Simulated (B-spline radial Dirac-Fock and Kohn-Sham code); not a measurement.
# Scattering functions of Pu⁴⁹⁺

System: the Pu⁴⁹⁺ ion in the configuration [Kr] 4d9.

Level of theory: Dirac-Fock densities; a radial finite-basis atomic code. f₀ is the Fourier transform of the spherical electron density, S the Waller-Hartree incoherent function, and s = sin θ/λ.

```csv
s (Å⁻¹),f₀,S
0,45.000,0.000
0.06,44.941,0.049
0.07,44.920,0.066
0.08,44.895,0.086
0.1,44.837,0.135
0.12,44.765,0.193
0.15,44.634,0.301
0.18,44.475,0.431
0.21,44.287,0.584
0.26,43.915,0.885
0.31,43.470,1.242
0.38,42.732,1.827
0.46,41.738,2.599
0.55,40.454,3.573
0.67,38.520,4.995
0.8,36.225,6.620
0.97,33.075,8.766
1.17,29.411,11.205
1.42,25.256,14.042
1.71,21.351,17.046
2.07,17.901,20.383
2.5,15.230,23.754
3.02,12.945,26.925
```

f₀ starts at the number of electrons, 45, and has fallen to half at s ≈ 1.62 Å⁻¹. The sum of ⟨r²⟩ over the electrons is 2.221 bohr².

Values without a named source are computed, but for edge energies of neutral atoms, which are taken from tables.
